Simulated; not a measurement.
Species: Cm V. Configuration: [Rn] 5f6 (the NIST ground configuration). Method: Dirac Kohn-Sham, BLYP, spin-unpolarised, spherical densities, point nucleus; open shells fill j = l - 1/2 first; computed with a radial shooting solver on a logarithmic mesh with Libxc functionals. Some entries of the table are withheld. Estimate them.

orbital  occ.  eigenvalue (eV)  <r> (bohr)
1s1/2       2        -128692.8     0.01278
2s1/2       2        -24464.41     0.05281
2p1/2       2        -23614.03         (1)
2p3/2       4        -18868.35         (2)
3s1/2       2        -6291.517      0.1378
3p1/2       2        -5906.791      0.1292
3p3/2       4        -4800.952      0.1486
3d3/2       4        -4205.763      0.1278
3d5/2       6        -3987.273      0.1334
4s1/2       2        -1674.737      0.2984
4p1/2       2        -1499.615      0.2961
4p3/2       4        -1205.066      0.3337
4d3/2       4        -930.6500         (3)
4d5/2       6        -877.3631         (4)
4f5/2       6        -516.0277      0.3250
4f7/2       8        -501.6398      0.3303
5s1/2       2        -412.4942      0.6132
5p1/2       2        -342.3691      0.6347
5p3/2       4        -268.8336      0.7142
5d3/2       4        -166.7289      0.7878
5d5/2       6        -155.7236      0.8150
6s1/2       2         -93.9864       1.325
6p1/2       2         -72.6373       1.459
6p3/2       4         -59.6140       1.670
5f5/2       6         -46.0395       1.143
5f7/2       0         -44.5223       1.169

Answer. 
(1) 2p1/2 <r> (bohr): 0.04253
(2) 2p3/2 <r> (bohr): 0.05333
(3) 4d3/2 <r> (bohr): 0.3287
(4) 4d5/2 <r> (bohr): 0.3397

Timing: the calculation behind this took 0.21 s (wall time) on one thread (processor not recorded).
